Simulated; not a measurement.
Results of a calculation; reference values are marked as such.
Species: the californium ion Cf91+. Configuration: [He] 2s2 2p3. Code: a radial shooting solver on a logarithmic mesh with Libxc functionals. Model: scalar-relativistic Kohn-Sham, LB94 model potential, spin-polarised, spherical densities, finite nucleus; open shells are filled with parallel spins first (spin-orbit coupling, left out, can overturn this in heavy ions); Fermi nuclear charge, rms radius 5.84 fm (estimated from 0.836 A^(1/3) + 0.57 fm).

Radial electron density D(r) = 4 pi r^2 rho(r):

```
   r/bohr * D(r) (the largest magnitude, 137, reaches the edge; | marks zero)
 0.001179 |              *
 0.001417 |                 *
 0.001703 |                     *
 0.002064 |                          *
 0.002481 |                               *
 0.002982 |                                     *
 0.003585 |                                          *
 0.004309 |                                               *
 0.005179 |                                                   *
 0.006225 |                                                      *
 0.007543 |                                                      *
 0.009067 |                                                    *
   0.0109 |                                               *
   0.0131 |                                          *
  0.01575 |                                    *
  0.01893 |                                *
  0.02275 |                                *
  0.02757 |                                   *
  0.03314 |                                       *
  0.03983 |                                        *
  0.04788 |                                    *
  0.05755 |                            *
  0.06917 |                 *
  0.08315 |        *
   0.1007 |  *
   0.1211 |*
   0.1456 *
    0.175 *
```

D(r) has 2 maxima, at r = 0.00702, 0.0389 bohr, and minima at 0.0212 bohr, inside which lie 2.12 electrons.

Cost: the calculation behind this took 0.1 s (wall time) on one thread (processor not recorded).
